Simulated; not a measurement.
Effect of the nuclear size on the rutherfordium ion Rf3+, [Rn] 5f14 7s1. Method: Dirac Kohn-Sham, exchange-only LDA, spin-unpolarised, spherical densities, finite nucleus; Fermi nuclear charge, rms radius 5.95 fm; computed with a radial shooting solver on a logarithmic mesh with Libxc functionals. The rms radius is varied about that value; shifts are against it.

rms radius (fm)	total energy shift (eV)	density at nucleus (e/bohr^3)	1s1/2 shift (meV)	2s1/2 shift (meV)	5p1/2 shift (meV)	6s1/2 shift (meV)	6p1/2 shift (meV)	7s1/2 shift (meV)	7p1/2 (empty) shift (meV)
5.3043	-245	1.868e+07	-90600	-17500	-38.5	-67.3	-4.09	-9.54	0.285
5.4412	-194	1.832e+07	-71700	-13900	-30.5	-53.2	-3.24	-7.55	0.225
5.9532	0	1.711e+07	0.000	0.000	0.000	0.000	0.000	0.000	0.000
6.5485	230	1.591e+07	85300	16500	36.4	63.2	3.89	8.96	-0.262
7.245	506	1.472e+07	188000	36200	80.3	139	8.59	19.7	-0.568

Slopes of the eigenvalues against <r^2> in GHz/fm^2, as finite differences over the two radii next to the reference (eigenvalue slopes, not the field-shift constants of lines): 1s1/2 2860000, 2s1/2 552000, 5p1/2 1220, 6s1/2 2120, 6p1/2 130, 7s1/2 301, 7p1/2 (empty) -8.87.

Time and hardware: 5 timed runs behind this needed 0.23 s of wall time each, on one thread (processor not recorded).
